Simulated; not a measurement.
Sc10+, 11 electrons, occupied as [He] 2s2 2p4 3s1 4s2 (not the ground configuration).

All-electron calculation, non-relativistic Kohn-Sham, BLYP, spin-polarised, spherical densities, point nucleus; open shells are filled with parallel spins first. Program: a radial shooting solver on a logarithmic mesh with Libxc functionals.

Energy parts (eV):
part                      energy
total                 -18596.880
kinetic                18586.944
electron-nucleus      -40649.510
Hartree                 4248.301
exchange-correlation    -782.615

Orbitals (lengths in bohr, moments of r in powers of bohr; <r^-3> diverges for s and p1/2):
orbital  occ.  eigenvalue (eV)  <r^-3>      <r^4>
1s up       1        -4771.936       -  0.0001341
1s down     1        -4764.443       -  0.0001333
2s up       1        -799.8557       -    0.02796
2s down     1        -787.1579       -    0.02858
2p up       3        -730.6462   247.7    0.02042
2p down     1        -715.8078   244.9    0.02109
3s up       1        -274.9999       -     0.9641
3s down     0        -268.4928       -      1.022
4s up       1        -132.9757       -      12.86
4s down     1        -132.4365       -      13.06

The highest occupied level is 4s down at -132.44 eV. The configuration is held as typed, so some empty levels lie below it. Summed over all electrons, <r^2> = 7.631 bohr^2, which gives a Langevin (diamagnetic) susceptibility term of -6.04 x 10^-6 cm^3/mol. Spin moment in Bohr magnetons: 3. The spin density at the nucleus is 56.81 e/bohr^3 (1s -5.13, 2s 4.44, 3s 57.80, 4s -0.31), a Fermi contact field of 2.98e+03 T. Virial ratio -V/T = 2.00053.

Timing: the run behind this needed 0.08 s on one thread of Arm Neoverse V2. The host was shared with other jobs.
